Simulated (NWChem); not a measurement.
```
                  SMILES          formula       geometry optimised at
-  ---------------------  ---------------  --------------------------
A         [SiH3][Be][SH]          BeSiH4S               PBE0/def2-SVP
B          [NH2][Ge][OH]  GeNH3O, singlet  B3LYP/6-31G* (spherical d)
C  O=C=[N][Ga]([Cl])[Cl]         CCl2GaNO               PBE0/def2-SVP
D           C[O][Zn][Br]         CH3BrOZn               PBE0/def2-SVP
```

**Question.** Rank by lowest singlet excitation energy, lowest first, as NWChem gives it at PBE/6-31G*, full TDDFT. Flexible species stand in one conformer each, which need not be the lowest.

**Answer.** D (3.94 eV), A (4.49 eV), C (4.81 eV), B (5.28 eV)
